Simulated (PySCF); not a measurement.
MoOF4, SMILES [O]=[Mo]([F])([F])([F])[F], multiplicity 1.

Coordinates come from a r2SCAN-D4/def2-SVP optimisation. The spin state was assumed, not searched. The geometry is a trigonal bipyramid (C3v) with oxygen in an axial position, not the square pyramid (C4v) that the free molecule is known to take; the excitations belong to this hypothetical shape. The def2 effective core potentials stand for the cores of Mo; spin–orbit coupling is left out.

Level of theory: PySCF with TDDFT-PBE0/def2-SVPD.

Vertical excitations; the highest root listed may be one member of a degenerate set. The molecule is in vacuum. State labels are in the subgroup Cs.

Task: List the lowest excited states. (An estimate is asked for; the answer gives what the named calculation found.)

Result: 
```json
[
 {"state": "S1", "symmetry": "A'", "energy (eV)": "4.76", "λ (nm)": "261", "f": "0.002", "main pairs": "HOMO→LUMO (degenerate set)"},
 {"state": "S2", "symmetry": "A\"", "energy (eV)": "4.76", "λ (nm)": "261", "f": "0.002", "main pairs": "HOMO→LUMO+1 (degenerate set)"},
 {"state": "S3", "symmetry": "A\"", "energy (eV)": "4.93", "λ (nm)": "252", "f": "0.000", "main pairs": "HOMO−1→LUMO+1 39 %, HOMO−2→LUMO 39 %, HOMO−4→LUMO+1 7 %, HOMO−3→LUMO 7 %"},
 {"state": "S4", "symmetry": "A'", "energy (eV)": "5.26", "λ (nm)": "236", "f": "0.001", "main pairs": "HOMO−1→LUMO, HOMO−2→LUMO+1 (degenerate set)"},
 {"state": "S5", "symmetry": "A\"", "energy (eV)": "5.26", "λ (nm)": "236", "f": "0.001", "main pairs": "HOMO−2→LUMO, HOMO−1→LUMO+1 (degenerate set)"},
 {"state": "S6", "symmetry": "A\"", "energy (eV)": "5.50", "λ (nm)": "225", "f": "0.000", "main pairs": "HOMO−3→LUMO 43 %, HOMO−4→LUMO+1 43 %, HOMO−2→LUMO 7 %, HOMO−1→LUMO+1 7 %"},
 {"state": "S7", "symmetry": "A'", "energy (eV)": "5.62", "λ (nm)": "221", "f": "0.000", "main pairs": "HOMO−4→LUMO, HOMO−3→LUMO+1, HOMO→LUMO+3 (degenerate set)"},
 {"state": "S8", "symmetry": "A\"", "energy (eV)": "5.62", "λ (nm)": "221", "f": "0.000", "main pairs": "HOMO−4→LUMO+1, HOMO−3→LUMO, HOMO→LUMO+2 (degenerate set)"},
 {"state": "S9", "symmetry": "A'", "energy (eV)": "5.68", "λ (nm)": "218", "f": "0.003", "main pairs": "HOMO→LUMO+3, HOMO−4→LUMO, HOMO−3→LUMO+1 (degenerate set)"},
 {"state": "S10", "symmetry": "A\"", "energy (eV)": "5.68", "λ (nm)": "218", "f": "0.003", "main pairs": "HOMO→LUMO+2, HOMO−4→LUMO+1, HOMO−3→LUMO (degenerate set)"},
 {"state": "T1", "symmetry": "A'", "energy (eV)": "4.01", "λ (nm)": "309", "f": "0", "main pairs": "HOMO−2→LUMO+1 29 %, HOMO−1→LUMO 29 %, HOMO−4→LUMO 10 %, HOMO−3→LUMO+1 10 %"},
 {"state": "T2", "symmetry": "A\"", "energy (eV)": "4.29", "λ (nm)": "289", "f": "0", "main pairs": "HOMO→LUMO+1 (degenerate set)"},
 {"state": "T3", "symmetry": "A'", "energy (eV)": "4.29", "λ (nm)": "289", "f": "0", "main pairs": "HOMO→LUMO (degenerate set)"},
 {"state": "T4", "symmetry": "A'", "energy (eV)": "4.42", "λ (nm)": "281", "f": "0", "main pairs": "HOMO−2→LUMO+1 32 %, HOMO−1→LUMO 32 %, HOMO−4→LUMO 9 %, HOMO−3→LUMO+1 9 %"}
]
```
Triplets are in the Tamm–Dancoff approximation, which puts them higher than full response would.
